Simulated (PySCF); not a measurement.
trimethyl amine (C3H9N), singlet, at a GFN2-xTB geometry; MP2/STO-3G in PySCF.

Starting point, a job that works:

Here is a job for PySCF.
```python
from pyscf import gto, scf, mp

mol = gto.M(
    atom='''
N    -0.002618    0.000139    0.374017
C    -0.001522    1.379708   -0.063000
C     1.196270   -0.688189   -0.053850
C    -1.193436   -0.691589   -0.070576
H     0.006020    1.479589   -1.160829
H     0.879371    1.880142    0.336681
H    -0.889343    1.877626    0.324302
H     1.290874   -0.738616   -1.151014
H     1.184940   -1.703467    0.340147
H     2.067122   -0.170420    0.345754
H    -1.272530   -0.742262   -1.168955
H    -2.071266   -0.176308    0.316790
H    -1.184734   -1.706838    0.323562
''',
    basis='sto-3g',
    charge=0,
    spin=0,
    verbose=4,
)

mf = scf.RHF(mol)
mf.kernel()

pt = mp.MP2(mf)
pt.kernel()
print('E(MP2) = %.10f' % pt.e_tot)
mf.analyze()
```

It converges to -171.39147 Eh.

Edit:
```diff
 ''',
-    basis='sto-3g',
+    basis='sot-3g',
     charge=0,
```

**Question.** What happens when this is run?

**Answer.** The basis name is misspelt as sot-3g. The program stops before any SCF cycle: `pyscf.lib.exceptions.BasisNotFoundError: sot-3g`.

Edit:
```diff
     atom='''
-N    -0.002618    0.000139    0.374017
-C    -0.001522    1.379708   -0.063000
-C     1.196270   -0.688189   -0.053850
-C    -1.193436   -0.691589   -0.070576
-H     0.006020    1.479589   -1.160829
-H     0.879371    1.880142    0.336681
-H    -0.889343    1.877626    0.324302
-H     1.290874   -0.738616   -1.151014
-H     1.184940   -1.703467    0.340147
-H     2.067122   -0.170420    0.345754
-H    -1.272530   -0.742262   -1.168955
-H    -2.071266   -0.176308    0.316790
-H    -1.184734   -1.706838    0.323562
+N    -0.00261790    0.00013854    0.37401739
+C    -0.00152192    1.37970834   -0.06300031
+C     1.19627023   -0.68818901   -0.05385049
+C    -1.19343643   -0.69158875   -0.07057579
+H     0.00601956    1.47958855   -1.16082857
+H     0.87937092    1.88014242    0.33668072
+H    -0.88934309    1.87762614    0.32430169
+H     1.29087415   -0.73861551   -1.15101370
+H     1.18494027   -1.70346684    0.34014693
+H     2.06712214   -0.17042002    0.34575384
+H     2.06712214   -0.17042002    0.34575384
+H    -1.27253017   -0.74226236   -1.16895468
+H    -2.07126594   -0.17630754    0.31678972
+H    -1.18473380   -1.70683808    0.32356185
 ''',
```

**Question.** What does the program do after this edit?

**Answer.** The line of atom 10 was pasted twice. The program stops before any SCF cycle: `RuntimeError: Electron number 35 and spin 0 are not consistent`.

Edit:
```diff
     atom='''
-N    -0.002618    0.000139    0.374017
-C    -0.001522    1.379708   -0.063000
-C     1.196270   -0.688189   -0.053850
-C    -1.193436   -0.691589   -0.070576
-H     0.006020    1.479589   -1.160829
-H     0.879371    1.880142    0.336681
-H    -0.889343    1.877626    0.324302
-H     1.290874   -0.738616   -1.151014
-H     1.184940   -1.703467    0.340147
-H     2.067122   -0.170420    0.345754
-H    -1.272530   -0.742262   -1.168955
-H    -2.071266   -0.176308    0.316790
-H    -1.184734   -1.706838    0.323562
+N    -0.00261790    0.00013854    0.37401739
+C    -0.00152192    1.37970834   -0.06300031
+C     1.19627023   -0.68818901   -0.05385049
+C    -1.19343643   -0.69158875   -0.07057579
+H     0.00601956    1.47958855   -1.16082857
+H     0.87937092    1.88014242    0.33668072
+H    -0.40104145    1.60377135    0.11128559
+H     1.29087415   -0.73861551   -1.15101370
+H     1.18494027   -1.70346684    0.34014693
+H     2.06712214   -0.17042002    0.34575384
+H    -1.27253017   -0.74226236   -1.16895468
+H    -2.07126594   -0.17630754    0.31678972
+H    -1.18473380   -1.70683808    0.32356185
 ''',
```

**Question.** Predict the outcome of the edited job.

**Answer.** Atom 7 was placed far too close to atom 2. The run ends without an error, but with the wrong result: -170.26738 Eh against -171.39147 Eh for the correct input (705.4 kcal/mol). Signs: nuclear repulsion 143.75 Eh in place of 139.21 Eh; MP2 correlation energy -0.1915 Eh in place of -0.2031 Eh.

Edit:
```diff
     atom='''
-N    -0.002618    0.000139    0.374017
-C    -0.001522    1.379708   -0.063000
-C     1.196270   -0.688189   -0.053850
-C    -1.193436   -0.691589   -0.070576
-H     0.006020    1.479589   -1.160829
-H     0.879371    1.880142    0.336681
-H    -0.889343    1.877626    0.324302
-H     1.290874   -0.738616   -1.151014
-H     1.184940   -1.703467    0.340147
-H     2.067122   -0.170420    0.345754
-H    -1.272530   -0.742262   -1.168955
-H    -2.071266   -0.176308    0.316790
-H    -1.184734   -1.706838    0.323562
+N    -0.00261790    0.00013854    0.37401739
+C    -0.00152192    1.37970834   -0.06300031
+C     1.19627023   -0.68818901   -0.05385049
+C    -1.19343643   -0.69158875   -0.07057579
+H     0.00601956    1.47958855   -1.16082857
+H     0.87937092    1.88014242    0.33668072
+H    -0.88934309    1.87762614    0.32430169
+H     1.18494027   -1.70346684    0.34014693
+H     2.06712214   -0.17042002    0.34575384
+H    -1.27253017   -0.74226236   -1.16895468
+H    -2.07126594   -0.17630754    0.31678972
+H    -1.18473380   -1.70683808    0.32356185
 ''',
```

**Question.** Predict the outcome of the edited job.

**Answer.** The line of atom 8 (H) was lost. The program stops before any SCF cycle: `RuntimeError: Electron number 33 and spin 0 are not consistent`.
